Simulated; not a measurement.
Values are calculated unless marked as measured or tabulated.
Kinetic energies: the exact non-interacting value of the Kohn-Sham orbitals and orbital-free approximations, as 100 (|E| - |E exact|)/|E exact|, negative where the magnitude is too small. Species: Rg [Rn] 5f14 6d10 7s1; Ir4+ [Xe] 4f14 5d5; Mo [Kr] 4d5 5s1; Tc [Kr] 4d5 5s2. Code: a radial shooting solver on a logarithmic mesh with Libxc functionals. Model: non-relativistic Kohn-Sham, r2SCAN, spin-polarised, spherical densities, point nucleus; meta-GGA in the generalised Kohn-Sham scheme. Every spin shell is full or empty, so the densities are truly spherical. Functionals are evaluated on that one density, not self-consistently.

| functional | Rg | Ir4+ | Mo | Tc |
|---|---|---|---|---|
| exact (hartree) | 40075.5 | 16802.8 | 3975.74 | 4204.96 |
| Thomas-Fermi | -4.14 | -4.69 | -5.56 | -5.52 |
| von Weizsacker | -68.30 | -64.09 | -55.94 | -56.27 |
| TF + vW | +27.56 | +31.22 | +38.50 | +38.21 |
| TF + vW/9 | -0.62 | -0.70 | -0.66 | -0.66 |
| TF + vW/5 | +2.20 | +2.49 | +3.25 | +3.23 |
| LC94 | +0.05 | +0.01 | +0.09 | +0.09 |
| APBEK | +0.06 | +0.03 | +0.16 | +0.16 |
| revAPBEK | +0.17 | +0.17 | +0.35 | +0.35 |
| Perdew 92 | -0.61 | -0.69 | -0.65 | -0.65 |
| Pearson | -0.74 | -0.86 | -0.95 | -0.94 |
| DePristo-Kress | -0.19 | -0.21 | -0.04 | -0.05 |

Time and hardware: 4 timed runs behind this took 0.17 to 0.37 s of wall time each, on one thread (processor not recorded).
